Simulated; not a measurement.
Values are calculated unless marked as measured or tabulated.
F3+, configuration [He] 2s1 2p2 3p1 (not the ground configuration). Code: a radial shooting solver on a logarithmic mesh with Libxc functionals. Model: non-relativistic Kohn-Sham, PBEsol, spin-polarised, spherical densities, point nucleus; open shells are filled with parallel spins first.

Local quantities along the radius. ELF = 1/(1 + alpha^2) is the electron localisation function; alpha = (tau - tau_W)/tau_unif compares the Pauli kinetic energy density with that of the uniform gas (summed over spins); s = |grad rho|/(2 (3 pi^2)^(1/3) rho^(4/3)) is the reduced gradient.

r (bohr),ELF,alpha,s
0.006225,1.000,0.003425,0.3966
0.007851,1.000,0.003563,0.4003
0.009901,1.000,0.003745,0.4052
0.01249,1.000,0.003988,0.4113
0.01575,1.000,0.004318,0.4191
0.0197,1.000,0.004757,0.4287
0.02484,1.000,0.005399,0.4416
0.03133,1.000,0.006337,0.4582
0.03951,1.000,0.007765,0.4799
0.04983,1.000,0.01005,0.5086
0.06234,1.000,0.01375,0.5453
0.07862,1.000,0.02071,0.5964
0.09915,0.999,0.03474,0.6663
0.125,0.996,0.06638,0.7627
0.1577,0.979,0.1471,0.8938
0.1973,0.884,0.3616,1.050
0.2488,0.530,0.9418,1.183
0.3138,0.244,1.761,1.082
0.3957,0.302,1.520,0.6842
0.495,0.590,0.8334,0.4800
0.6243,0.795,0.5077,0.5738
0.7873,0.840,0.4366,0.8267
0.9929,0.735,0.5999,1.210
1.252,0.284,1.588,1.627
1.567,0.067,3.744,1.385
1.976,0.148,2.402,0.8108
2.491,0.384,1.266,1.183
3.142,0.359,1.337,2.214
3.963,0.150,2.382,4.383
4.957,0.023,6.471,9.922
6.252,0.001,31.48,29.60

On this mesh the ELF has minima near r = 0.35, 1.6 bohr, which separate the shells, and maxima near 0.79 (0.84), 2.8 (0.41).

Timing: the calculation behind this took 0.09 s on one thread (processor not recorded).
